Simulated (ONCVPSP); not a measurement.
## In ONCV: all-electron and pseudo phase curves

indium (In), optimised norm-conserving Vanderbilt (ONCV), made with ONCVPSP 4.0.1 (PBE, scalar-relativistic). Core [Ar] 3d10, reference 4s2 4p6 4d10 5s2 5p1. Waves: 4s+5s: rc 1.15 bohr, ncon 3, nbas 6, qcut 9.1 1/bohr, 2 projectors; 4p+5p: rc 1.30 bohr, ncon 3, nbas 6, qcut 12.5 1/bohr, 2 projectors; 4d: rc 1.20 bohr, ncon 4, nbas 8, qcut 9.1 1/bohr, 1 projector. Local part: polynomial inside 0.95 bohr (lpopt 5, dvloc0 1 Ha). Core correction: none.

The phase is arctan(r·R′/R) of the radial function R(r), unwrapped; energies in Ha, scanned from -6 to 5 Ha. A pole is an energy at which the radial function vanishes at the test radius. The pseudo phase is shifted by a multiple of π to meet the all-electron one at the reference energy, and phase errors are pseudo minus all-electron; the curves can meet again beyond the range given. Levels narrower than the energy grid can be missing from the lists of poles.

| channel | radius (bohr) | reference energy (Ha) | poles, all-electron | poles, pseudo | unbroken range about the reference energy with phases within 0.05 rad | phase error 1 Ha above the reference energy (rad) |
| --- | --- | --- | --- | --- | --- | --- |
| s | 1.17 | -0.30 | -2.45 | -2.45 | the whole range | -0.000 |
| p | 1.32 | -0.09 | -1.66 | -1.66 | the whole range | -0.000 |
| d | 1.22 | -0.68 | 2.07 | 2.04 | the whole range | -0.001 |

Phases in the p channel:

| E (Ha) | all-electron | pseudo |
| --- | --- | --- |
| -5.96 | 1.105 | 1.105 |
| -5.40 | 0.999 | 0.999 |
| -4.84 | 0.799 | 0.799 |
| -4.28 | 0.337 | 0.337 |
| -3.72 | -0.535 | -0.535 |
| -3.16 | -1.124 | -1.124 |
| -2.60 | -1.378 | -1.378 |
| -2.04 | -1.510 | -1.510 |
| -1.48 | -1.594 | -1.594 |
| -0.92 | -1.658 | -1.658 |
| -0.36 | -1.714 | -1.714 |
| 0.20 | -1.768 | -1.768 |
| 0.76 | -1.827 | -1.827 |
| 1.32 | -1.897 | -1.897 |
| 1.88 | -1.989 | -1.989 |
| 2.44 | -2.122 | -2.123 |
| 3.00 | -2.335 | -2.336 |
| 3.56 | -2.697 | -2.701 |
| 4.12 | -3.234 | -3.243 |
| 4.68 | -3.739 | -3.749 |

Time and hardware: the ONCVPSP run behind this took 5.4 s (wall time) on one thread (processor not recorded).
